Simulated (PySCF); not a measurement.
Computed with core-valence-separated Tamm–Dancoff BHandHLYP/aug-pcX-1 (pcseg-1 on H, def2-SVPD on Si) in PySCF, non-relativistic, gas phase, PBE0-D3(BJ)/def2-SVP geometry. The energies are unshifted.

Main lines of an unknown, eV (oscillator strength): C K: 285.3 (0.010), 285.4 (0.011), 286.1 (0.046), 286.1 (0.053), 286.4 (0.010); O K: 532.0 (0.012), 533.6 (0.007), 533.7 (0.010), 534.2 (0.006), 534.3 (0.018). Listed: the first five lines at most of each edge with a tenth or more of its strongest line's intensity; roots within 0.03 eV on the same or equivalent atoms are summed. Only the lowest roots were sought, and the top ones are left out.

Problem. Which candidate gives them?
A. `CC(C)[Si@@H]([SiH3])O[SiH3]`
B. `CCC[SiH2]O[SiH2][SiH3]`
C. `CC[Si@@H](C)O[SiH2][SiH3]`
D. `CC(C)O[SiH]([SiH3])[SiH3]`

Solution. D. 

- `CC(C)O[SiH]([SiH3])[SiH3]`: C K: 285.3 (0.010), 285.4 (0.011), 286.1 (0.046), 286.1 (0.053), 286.4 (0.010); O K: 532.0 (0.012), 533.6 (0.007), 533.7 (0.010), 534.2 (0.006), 534.3 (0.018). First C line listed at 285.3 eV, hole on the methyl carbon; first O line listed at 532.0 eV, hole on the silyl ether oxygen.
- `CCC[SiH2]O[SiH2][SiH3]`: C K: 285.3 (0.013), 285.3 (0.009), 285.6 (0.011), 285.8 (0.028), 286.0 (0.026); O K: 532.0 (0.005), 533.5 (0.023), 533.8 (0.009), 533.8 (0.008), 534.0 (0.006). First C line listed at 285.3 eV, hole on the sp3 carbon bound to silicon; first O line listed at 532.0 eV, hole on the siloxane oxygen.
- `CC[Si@@H](C)O[SiH2][SiH3]`: C K: 285.0 (0.004), 285.2 (0.012), 285.4 (0.005), 285.7 (0.027), 285.8 (0.029); O K: 532.1 (0.005), 533.6 (0.014), 533.7 (0.014), 533.8 (0.007), 534.0 (0.016). First C line listed at 285.0 eV, hole on the Si-methyl carbon; first O line listed at 532.1 eV, hole on the siloxane oxygen.
- `CC(C)[Si@@H]([SiH3])O[SiH3]`: C K: 285.4 (0.007), 285.5 (0.010), 285.5 (0.016), 285.9 (0.004), 286.1 (0.024); O K: 533.4 (0.027), 533.8 (0.004), 534.0 (0.018), 534.1 (0.011). First C line listed at 285.4 eV, hole on the methyl carbon; first O line listed at 533.4 eV, hole on the siloxane oxygen.

One conformer each; other structures than these candidates weren't tested.

Conformer computed: `[CH3:1][CH:2]([CH3:3])[O:4][SiH:5]([SiH3:6])[SiH3:7]`: C1–C2–O4–Si5 101°, C2–O4–Si5–Si6 -176°.

Time and hardware: 4 timed runs behind this (inputs of 21 atoms) needed 29 to 74 s of wall time each, on one thread of various Arm Neoverse and Intel Xeon processors. The hosts were shared with other jobs, which can slow a run.
